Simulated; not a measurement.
Calculated with an electronic-structure code (gas phase, PBE0-D4/def2-TZVP geometries, no zero-point term in ΔE). CCSD(T)/CBS is the MP2 limit (def2-TZVPP, def2-QZVPP) plus CCSD(T) − MP2 in def2-TZVPP, frozen cores. Functionals use def2-TZVPP. One conformer a species, not always the lowest.

Reaction (redistribution): `B[SiH2][SiH2]O` + `CB[SiH2]SC` → `BS[SiH2]BC` + `C[SiH2][SiH2]O`

```
             level  ΔE (eV)
            B2PLYP    -1.66
            r2SCAN    -1.64
SCS-MP2/def2-QZVPP    -1.68
      HF/CBS(def2)    -1.56
```

Problem. What does CCSD(T)/CBS give? (Best estimate.)

Solution. The program gave: -1.64 eV. The listed levels differ from it by -0.02, 0.00, -0.04, 0.08 eV.

Largest T1 diagnostic among the species: 0.014.

In def2-TZVPP, CCSD(T) changes the Hartree–Fock value by −0.09 eV (the triples alone add −0.02 eV) and MP2 changes it by −0.18 eV.

CCSD(T)/CBS has its own doubt, a few kJ/mol and more with outer-core shells, so smaller differences from it don't rank the levels.

Wall times of runs on species here: CCSD(T)/def2-TZVPP single point (4 runs), 2.1 to 10 min each. They ran on 2 to 4 threads of Arm Neoverse N1 or Arm Neoverse V1 (where recorded). Some shared hosts; development build.
